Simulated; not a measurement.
Ligand exchange: GeH3F + C3H7N → GeH3(NH2) + C3H5F

Species: GeH3F (fluorogermane) `[F][GeH3]`, singlet; C3H7N (cyclopropylamine) `NC1CC1`, singlet; GeH3(NH2), singlet; C3H5F `FC1CC1`, singlet. The partners trade F for NH2: Ge–F and C–NH2 bonds give way to Ge–NH2 and C–F.

Shapes, held fixed at every level: PBE0-D4/def2-TZVP. Flexible molecules stand in one conformer, not always the lowest. Programs: an electronic-structure code. The zero-point and thermal change to 298 K, harmonic and unscaled (PBE0-D4/def2-TZVP), is -3.9 kJ/mol.

| level | kind | ΔH(298 K) (kJ/mol) | less CCSD(T)/def2-TZVPP | core time (sum over the molecules) |
| --- | --- | --- | --- | --- |
| PBE-D4/def2-TZVPP | GGA | +67.9 | -3.5 | 17 s |
| B3LYP-D4/def2-TZVPP | global hybrid | +70.6 | -0.8 | 24 s |
| PBE0-D4/def2-TZVPP | global hybrid | +69.5 | -1.9 | 17 s |
| wB97M-V/def2-TZVPP | range-separated hybrid | +70.4 | -1.0 | 70 s |
| MP2/def2-TZVPP | perturbation theory | +78.0 | +6.6 | – |
| CCSD(T)/def2-SVP | coupled cluster or CI | +77.8 | +6.4 | 16 s |
| CCSD(T)/def2-TZVPP | coupled cluster or CI | +71.4 | 0.0 | 5.1 min |

The highest level, CCSD(T)/def2-TZVPP, gives ΔH(298 K) = +71.4 kJ/mol; the levels span +67.9 to +78.0. The column of differences is taken from that level and isn't an error. No measured value is set beside it here. Relativity is left out for Ge. Outer-core shells of Ge are correlated in most correlated rows, in sets that cover them unevenly. Core time is wall time times threads, on shared x86 and Arm servers, and rough.

Time and hardware: 28 timed runs behind this (inputs of 5 to 11 atoms) needed 1.2 to 63 s of wall time each (median 2.6 s), on 2 to 4 threads of Arm Neoverse V2 (where recorded). Among them: PBE0-D4/def2-TZVPP single point (4 runs), 1.4 to 2.6 s each; PBE0-D4/def2-TZVP vibrational analysis (4 runs), 36 to 63 s each. Each time covers all that its run computed. Some hosts were shared with other jobs. The program was a development build.
